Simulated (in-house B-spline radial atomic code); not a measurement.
A run on Re- that did not converge. Method: scalar-relativistic (X2C) wB97X, spin-polarised, spherical fractional occupations, Fermi nucleus of rms radius 5.3698 fm; computed with an all-electron radial atomic-structure program (B-spline basis).

Command:
```bash
python run_scf.py task.json out
```
Settings (nuclear radius in fm, mass in u):
```
Z                75
configuration    [Xe] 4f14 5d6 6s2
hamiltonian      x2c
method           wb97x
spin_polarised   True
nucleus          fermi
rms_radius       5.3698
atomic_mass      186.95575
speed_of_light   137.035999084
```

First and last ten iterations of the last attempt (damped for 15 steps, keeping 80 % of the old Fock matrix, then DIIS):
```
 iter        energy (Eh)    residual
    1      -16692.491532    5.51e-01
    2      -16450.465485    1.40e+00
    3      -16686.037643    5.03e-01
    4      -16691.138720    2.67e-01
    5      -16693.164156    1.40e-01
    6      -16693.943896    8.20e-02
    7      -16694.252544    5.42e-02
    8      -16694.385600    3.77e-02
    9      -16694.599708    1.13e-02
   10      -16694.600451    8.29e-03
  111      -16694.599936    1.03e-03
  112      -16694.599352    1.83e-03
  113      -16685.512504    1.67e-01
  114      -16694.599785    1.68e-03
  115      -16685.242132    1.67e-01
  116      -16685.224229    1.67e-01
  117      -16684.902969    1.74e-01
  118      -16684.915572    1.74e-01
  119      -16685.076311    1.67e-01
  120      -16694.066092    1.52e-01
 not converged after 120 iterations
```

The smallest residual met was 6.2e-04; the threshold is about 8e-07. No energy from this run should be used.Radii and densities under X2C are those of the two-component orbitals, without the picture-change correction, which makes inner s shells of heavy atoms about 5 % too small.

Timing: the run behind this lasted 36 s of wall time on one thread (processor not recorded).
